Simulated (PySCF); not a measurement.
**Question.** What does the PBE0-D3(BJ)/def2-SVP structure of In(NHMe2)Me3 (`C[NH](C)->[In]([CH3])([CH3])[CH3]`) look like in three dimensions?

**Answer.** 
```
atom  x, y, z in Å
In1   -0.2214   -0.0208   -1.1337
N2    -0.1872   -0.0076    1.2899
C3     0.3262    1.2520    1.8079
C4     0.5130   -1.1743    1.8074
H5    -1.1783   -0.0854    1.5167
H6    -0.2708    2.0857    1.4136
H7     1.3632    1.3885    1.4670
H8     0.3172    1.2919    2.9130
H9     0.5033   -1.2191    2.9124
H10    0.0528   -2.0889    1.4085
H11    1.5602   -1.1482    1.4717
C12    1.9469   -0.0334   -1.4158
H13    2.1934    0.0540   -2.4859
H14    2.4002   -0.9678   -1.0492
H15    2.4276    0.8136   -0.9003
C16   -1.3205    1.8564   -1.3742
H17   -2.1939    1.9001   -0.7031
H18   -1.6993    1.9459   -2.4046
H19   -0.6861    2.7346   -1.1764
C20   -1.3395   -1.8940   -1.3158
H21   -2.1971   -1.9163   -0.6234
H22   -0.7085   -2.7734   -1.1129
H23   -1.7442   -2.0040   -2.3344
```

Orientation and origin are arbitrary. Atoms count from 1 in this order. Of the pairs four or more bonds apart, H6···C16 is among the closest relative to their van der Waals radii: 2.99 Å, 103 % of the sum of Bondi's values. N2 (nitrogen bonded to 2 C, In and H) is distorted tetrahedral (angles from 102.0° to 113.4°). All 3 C–In bonds measure 2.187 to 2.189 Å. In1 (indium bonded to 3 C and N) has angles from 95.5° to 119.4°.

Bonds between heavy atoms (Å): In1–N2 2.424, In1–C12 2.187, In1–C16 2.189, In1–C20 2.189, N2–C3 1.456, N2–C4 1.456.

Level of theory: PySCF 2.14.0, PBE0-D3(BJ)/def2-SVP geometry optimisation, gas phase, def2 core potentials past Kr.

Point group: near Cs, missed by 0.27 Å at most; the miss may be what the optimiser left on a soft mode. Not checked by PBE0-D3(BJ)/def2-SVP frequencies.

Cost: the PBE0-D3(BJ)/def2-SVP geometry optimisation behind this (23 atoms in its input) took 10 min of wall time on one thread of Intel Xeon at 2.5 GHz, with a peak memory of 0.87 GiB. The host was shared with other jobs.
